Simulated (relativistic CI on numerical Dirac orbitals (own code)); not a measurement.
# Bh XLII: q coefficients and field-shift factors

Method of calculation: Dirac-Coulomb-Breit CI, separate exchange-only KLI orbitals for each configuration, derivatives by finite differences, unscaled Slater integrals, QED left out (own radial code, finite nucleus).

Configurations in the expansion (outside the closed core [Kr] 4d10 4f14): 5s2.5p4, 5s.5p5, 5s2.5p3.5d, 5p6, 5s2.5p2.5d2, 5s2.5p3.5f, 5s.5p4.5d, 5s2.5p2.5f2. Levels of other configurations are missing.

With x = (α/α₀)² − 1 an excitation energy changes as ω = ω₀ + qx; K = 2q/ω₀ is the relative enhancement. Terms are leading LS components, so labels can repeat. The field-shift factor is F = δν/δ⟨r²⟩ for the transition from the lowest level.

Lowest level 5s2.5p4 3P_2.

| Level | ω₀ (cm⁻¹) | q (cm⁻¹) | K | F (GHz/fm²) |
| --- | --- | --- | --- | --- |
| 5s2.5p4 1S_0 | 60612 | 2142 | 0.0707 | 7.84 |
| 5s2.5p3.5d 3D°_2 | 1236755 | 66710 | 0.108 | 202 |
| 5s2.5p3.5d 3P°_0 | 1255463 | 66390 | 0.106 | 211 |
| 5s2.5p3.5d 3D°_1 | 1263541 | 75730 | 0.12 | 148 |
| 5s2.5p3.5d 3F°_3 | 1264626 | 69360 | 0.11 | 214 |
| 5s2.5p3.5d 3F°_4 | 1510239 | 337300 | 0.447 | 281 |
| 5s2.5p4 3P_1 | 1540549 | 2.559e+06 | 3.32 | -3590 |
| 5s2.5p3.5d 3D°_2 | 1545152 | 362100 | 0.469 | 123 |
| 5s2.5p4 1D_2 | 1568481 | 2.551e+06 | 3.25 | -3580 |
| 5s2.5p3.5d 3D°_3 | 1621349 | 349600 | 0.431 | 258 |
| 5s2.5p3.5d 3D°_1 | 1643940 | 353200 | 0.43 | 228 |
| 5s.5p5 3P°_2 | 2409381 | 2.763e+06 | 2.29 | -18000 |
| 5s2.5p2.5d2 3F_2 | 2475207 | 157500 | 0.127 | 298 |

At this charge energies of transitions that change n are usually good to better than 1 %, and those within a shell (Δn = 0) to a few per cent.
